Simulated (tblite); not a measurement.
C20H17N.
SMILES with atom numbers: `[CH3:1][N:2]([CH3:3])[c:4]1[cH:5][cH:6][cH:7][c:8]2[c:9]3[cH:10][cH:11][cH:12][cH:13][c:14]3[c:15]3[cH:16][cH:17][cH:18][cH:19][c:20]3[c:21]12` (hydrogens: H22, H23, H24 on C1; H25, H26, H27 on C3; H28 on C5; H29 on C6; H30 on C7; H31 on C10; H32 on C11; H33 on C12; H34 on C13; H35 on C16; H36 on C17; H37 on C18; H38 on C19)

Computed with GFN2-xTB (tblite), gas phase: L-BFGS steps from a force-field or distance-geometry start until the largest atomic force falls under 0.01 eV/Å.

Step 14: E = -1480.7027 eV
```
atom  x, y, z in Å  |  force x, y, z in eV/Å
C1      3.2563   -0.4138   -1.5460    0.044   0.024  -0.007
N2      2.8379   -0.0566   -0.2194   -0.044  -0.031   0.031
C3      3.7812   -0.1384    0.8615   -0.018  -0.013  -0.016
C4      1.7932    0.8907   -0.1121   -0.126   0.091   0.061
C5      2.1189    2.2376   -0.0848   -0.008   0.021  -0.026
C6      1.1308    3.2080   -0.0087   -0.005  -0.042   0.045
C7     -0.1880    2.8203    0.0380    0.090   0.046   0.053
C8     -0.5600    1.4660    0.0397   -0.191   0.136   0.004
C9     -1.9743    1.1080    0.1079   -0.046  -0.024   0.000
C10    -2.9957    2.0718    0.1618    0.061   0.043  -0.005
C11    -4.3278    1.7323    0.2121    0.070   0.111  -0.005
C12    -4.7023    0.3989    0.2149    0.053  -0.001  -0.015
C13    -3.7292   -0.5661    0.1678    0.062  -0.046  -0.018
C14    -2.3644   -0.2479    0.1150    0.129  -0.109  -0.012
C15    -1.3443   -1.2814    0.0800    0.072  -0.112  -0.001
C16    -1.6879   -2.6442    0.1159   -0.074  -0.055  -0.013
C17    -0.7535   -3.6545    0.1014   -0.061   0.049  -0.037
C18     0.5901   -3.3141    0.0768   -0.074  -0.043   0.015
C19     0.9546   -1.9898    0.0492    0.032  -0.114   0.042
C20     0.0281   -0.9352    0.0249    0.025  -0.063   0.032
C21     0.4424    0.4642   -0.0220   -0.197   0.096  -0.025
H22     2.3718   -0.5775   -2.1591   -0.054   0.044  -0.047
H23     3.8918    0.3280   -2.0422    0.071   0.178  -0.012
H24     3.8052   -1.3504   -1.4898    0.130  -0.132  -0.084
H25     4.3131    0.7879    1.0984    0.088   0.121  -0.103
H26     4.5025   -0.9110    0.6156    0.195  -0.032   0.012
H27     3.2459   -0.4577    1.7573   -0.033   0.062   0.144
H28     3.1589    2.5402   -0.1420   -0.105  -0.115   0.002
H29     1.3915    4.2611    0.0133   -0.018  -0.167  -0.030
H30    -0.9272    3.6075    0.0914    0.017  -0.182  -0.021
H31    -2.7623    3.1236    0.1647    0.066   0.007  -0.012
H32    -5.0838    2.5012    0.2458    0.005   0.077   0.012
H33    -5.7424    0.1208    0.2511   -0.086  -0.015   0.008
H34    -4.0543   -1.5911    0.1689    0.048  -0.109   0.000
H35    -2.7234   -2.9443    0.1575   -0.008   0.085  -0.007
H36    -1.0605   -4.6940    0.1118   -0.009   0.142   0.018
H37     1.3533   -4.0803    0.0812   -0.037   0.021   0.017
H38     2.0036   -1.7793    0.0641   -0.060   0.051   0.000
```

Step 15: E = -1480.7184 eV
```
atom  x, y, z in Å  |  force x, y, z in eV/Å
C1      3.2576   -0.3962   -1.5437    0.055  -0.005  -0.013
N2      2.8263   -0.0768   -0.2103    0.041   0.036   0.002
C3      3.7880   -0.1201    0.8583   -0.024  -0.039   0.001
C4      1.7883    0.8792   -0.1104   -0.093   0.078   0.071
C5      2.1220    2.2231   -0.0882   -0.049   0.042  -0.039
C6      1.1352    3.1953   -0.0107    0.077  -0.017   0.059
C7     -0.1854    2.8163    0.0327    0.108   0.039   0.099
C8     -0.5594    1.4609    0.0343   -0.216   0.160   0.010
C9     -1.9718    1.1038    0.1035   -0.116  -0.021   0.009
C10    -2.9885    2.0722    0.1596   -0.044   0.044   0.008
C11    -4.3218    1.7355    0.2130    0.006   0.039  -0.011
C12    -4.7038    0.4014    0.2157    0.053   0.060  -0.029
C13    -3.7344   -0.5677    0.1663    0.070  -0.044  -0.018
C14    -2.3673   -0.2513    0.1123    0.115  -0.124  -0.009
C15    -1.3495   -1.2879    0.0786    0.067  -0.131   0.002
C16    -1.6989   -2.6500    0.1157   -0.026  -0.098  -0.016
C17    -0.7634   -3.6600    0.1021   -0.021   0.034  -0.058
C18     0.5825   -3.3219    0.0815   -0.112  -0.117   0.020
C19     0.9543   -2.0002    0.0524   -0.031  -0.118   0.068
C20     0.0251   -0.9454    0.0247    0.038  -0.048   0.040
C21     0.4381    0.4547   -0.0226   -0.180   0.122  -0.032
H22     2.3776   -0.5524   -2.1657   -0.047   0.042  -0.030
H23     3.8885    0.3640   -2.0203    0.062   0.132   0.022
H24     3.8099   -1.3322   -1.5016    0.149  -0.098  -0.112
H25     4.3171    0.8161    1.0726    0.064   0.045  -0.163
H26     4.5066   -0.8986    0.6177    0.197   0.016   0.044
H27     3.2631   -0.4205    1.7667   -0.020   0.054   0.133
H28     3.1628    2.5247   -0.1522   -0.138  -0.131   0.023
H29     1.4067    4.2449    0.0247   -0.045  -0.135  -0.060
H30    -0.9128    3.6164    0.0953    0.006  -0.281  -0.042
H31    -2.7561    3.1253    0.1652    0.083  -0.036  -0.021
H32    -5.0795    2.5044    0.2469    0.048   0.064   0.015
H33    -5.7483    0.1286    0.2506    0.009   0.009   0.011
H34    -4.0652   -1.5929    0.1663    0.089  -0.045   0.001
H35    -2.7335   -2.9569    0.1590    0.022   0.143  -0.017
H36    -1.0686   -4.7015    0.1046   -0.008   0.185   0.039
H37     1.3414   -4.0941    0.0938   -0.058   0.056   0.003
H38     2.0070   -1.7996    0.0737   -0.134   0.085  -0.012
```

Step 16: E = -1480.7342 eV
```
atom  x, y, z in Å  |  force x, y, z in eV/Å
C1      3.2600   -0.3793   -1.5421    0.056  -0.025  -0.014
N2      2.8159   -0.0958   -0.2016    0.125   0.117  -0.036
C3      3.7946   -0.1029    0.8556   -0.014  -0.050   0.019
C4      1.7815    0.8681   -0.1072   -0.058  -0.014   0.055
C5      2.1229    2.2083   -0.0918   -0.037   0.024  -0.039
C6      1.1402    3.1819   -0.0116    0.061   0.014   0.066
C7     -0.1825    2.8126    0.0293    0.126  -0.013   0.126
C8     -0.5621    1.4580    0.0292   -0.171   0.115   0.018
C9     -1.9711    1.0990    0.0993   -0.168   0.020   0.015
C10    -2.9820    2.0735    0.1576   -0.104   0.001   0.016
C11    -4.3153    1.7387    0.2136   -0.090   0.015  -0.014
C12    -4.7040    0.4048    0.2159    0.059   0.019  -0.040
C13    -3.7378   -0.5703    0.1645    0.048   0.018  -0.015
C14    -2.3681   -0.2562    0.1093    0.047  -0.116  -0.004
C15    -1.3531   -1.2960    0.0772    0.040  -0.102   0.007
C16    -1.7099   -2.6565    0.1151    0.010  -0.068  -0.021
C17    -0.7738   -3.6639    0.1018    0.021  -0.029  -0.064
C18     0.5735   -3.3304    0.0863   -0.097  -0.124   0.021
C19     0.9536   -2.0116    0.0565   -0.102  -0.083   0.083
C20     0.0227   -0.9560    0.0253    0.022  -0.009   0.040
C21     0.4302    0.4473   -0.0233   -0.076   0.083  -0.025
H22     2.3830   -0.5273   -2.1729   -0.004   0.042   0.008
H23     3.8860    0.4012   -1.9983    0.025   0.039   0.072
H24     3.8169   -1.3159   -1.5155    0.131  -0.003  -0.129
H25     4.3219    0.8442    1.0446    0.014  -0.065  -0.209
H26     4.5140   -0.8860    0.6207    0.152   0.086   0.082
H27     3.2800   -0.3829    1.7779    0.016   0.053   0.075
H28     3.1637    2.5068   -0.1617   -0.126  -0.129   0.037
H29     1.4207    4.2260    0.0346   -0.046  -0.036  -0.080
H30    -0.8993    3.6207    0.0985   -0.041  -0.290  -0.051
H31    -2.7478    3.1266    0.1652    0.091  -0.066  -0.029
H32    -5.0740    2.5088    0.2482    0.086   0.038   0.017
H33    -5.7532    0.1364    0.2503    0.123   0.037   0.011
H34    -4.0736   -1.5958    0.1639    0.114   0.019   0.002
H35    -2.7438   -2.9664    0.1601    0.028   0.174  -0.027
H36    -1.0767   -4.7051    0.0984   -0.028   0.150   0.054
H37     1.3283   -4.1066    0.1062   -0.060   0.055  -0.009
H38     2.0083   -1.8177    0.0828   -0.171   0.103  -0.018
```

**Question.** Estimate the geometry and energy of step 17. (The exact step hangs on the optimiser's Hessian estimate; all steps are aligned on step 16, rigid shifts and turns removed.)

**Answer.** E = -1480.7497 eV, largest force 0.259 eV/Å
```
atom  x, y, z in Å  |  force x, y, z in eV/Å
C1      3.2631   -0.3670   -1.5413    0.048  -0.025  -0.012
N2      2.8104   -0.1078   -0.1958    0.141   0.137  -0.063
C3      3.7995   -0.0910    0.8540    0.017  -0.034   0.026
C4      1.7739    0.8589   -0.1033    0.012  -0.080   0.015
C5      2.1218    2.1962   -0.0950   -0.061  -0.029  -0.017
C6      1.1437    3.1711   -0.0108    0.066   0.024   0.056
C7     -0.1790    2.8094    0.0294    0.048  -0.086   0.124
C8     -0.5679    1.4578    0.0260   -0.048  -0.008   0.028
C9     -1.9736    1.0953    0.0964   -0.129   0.009   0.014
C10    -2.9780    2.0746    0.1562   -0.160  -0.022   0.019
C11    -4.3111    1.7420    0.2138   -0.126  -0.054  -0.016
C12    -4.7020    0.4069    0.2153    0.036   0.037  -0.041
C13    -3.7388   -0.5723    0.1626    0.039   0.022  -0.014
C14    -2.3672   -0.2621    0.1069   -0.031  -0.031   0.001
C15    -1.3544   -1.3038    0.0762   -0.007  -0.021   0.009
C16    -1.7185   -2.6616    0.1141    0.053  -0.015  -0.025
C17    -0.7821   -3.6660    0.1003    0.036  -0.058  -0.050
C18     0.5653   -3.3376    0.0903   -0.058  -0.086   0.019
C19     0.9517   -2.0214    0.0613   -0.139   0.001   0.079
C20     0.0214   -0.9641    0.0268   -0.020   0.036   0.031
C21     0.4213    0.4433   -0.0240    0.025  -0.010  -0.001
H22     2.3872   -0.5076   -2.1787    0.050   0.042   0.049
H23     3.8847    0.4306   -1.9802   -0.008  -0.053   0.100
H24     3.8253   -1.3043   -1.5292    0.089   0.103  -0.123
H25     4.3262    0.8643    1.0193   -0.027  -0.145  -0.213
H26     4.5235   -0.8752    0.6249    0.079   0.136   0.109
H27     3.2931   -0.3530    1.7882    0.053   0.052  -0.001
H28     3.1609    2.4897   -0.1681   -0.045  -0.099   0.037
H29     1.4300    4.2096    0.0401   -0.029   0.092  -0.085
H30    -0.8909    3.6183    0.1000   -0.096  -0.216  -0.044
H31    -2.7388    3.1268    0.1645    0.083  -0.082  -0.031
H32    -5.0678    2.5134    0.2497    0.066   0.038   0.019
H33    -5.7544    0.1427    0.2502    0.192   0.044   0.009
H34    -4.0767   -1.5987    0.1621    0.113   0.076   0.002
H35    -2.7518   -2.9694    0.1603    0.003   0.165  -0.034
H36    -1.0837   -4.7037    0.0949   -0.068   0.021   0.056
H37     1.3170   -4.1149    0.1154   -0.037   0.017  -0.016
H38     2.0066   -1.8288    0.0892   -0.161   0.102  -0.016
```

The energy changes by -0.0155 eV. The first-order estimate −F·Δx gives -0.0216 eV and the mean of the old and new forces, exact on a quadratic surface, -0.0155 eV. The step makes an angle of 73° with the force vector and moves no atom by more than 0.035 Å.

The cost below is that of the whole relaxation. Time: 5.4 s wall, 12 s CPU. Hardware: 4 threads of an Arm Neoverse N1, on a shared host.
